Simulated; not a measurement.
Results of a calculation; reference values are marked as such.
All-electron atom: neutral helium in 1s1.5 2s0.5 (fractional occupations, a model configuration).

Level of theory: non-relativistic Kohn-Sham, PBE, spin-polarised, spherical densities, point nucleus; open shells are filled with parallel spins first (a radial shooting solver on a logarithmic mesh with Libxc functionals).

Energy parts (hartree):
total: -2.56313
kinetic: 2.53790
electron-nucleus: -5.69360
Hartree: 1.43915
exchange-correlation: -0.84658

Orbitals (lengths in bohr, moments of r in powers of bohr; <r^-3> diverges for s and p1/2):
orbital,occ.,eigenvalue (hartree),<r>,<r^-3>,<r^2>
1s up,1,-0.92355,0.8425,-,0.9735
1s down,0.5,-0.80598,0.8799,-,1.068
2s up,0.5,-0.06402,5.547,-,36.22
2p up,0,-0.03131,6.735,0.02185,54.89

The highest occupied level is 2s up at -1.742 eV. The density falls to 0.001 e/bohr^3 at r = 2.51 bohr.

Time and hardware: the calculation behind this took 0.1 s (wall time) on one thread (processor not recorded).
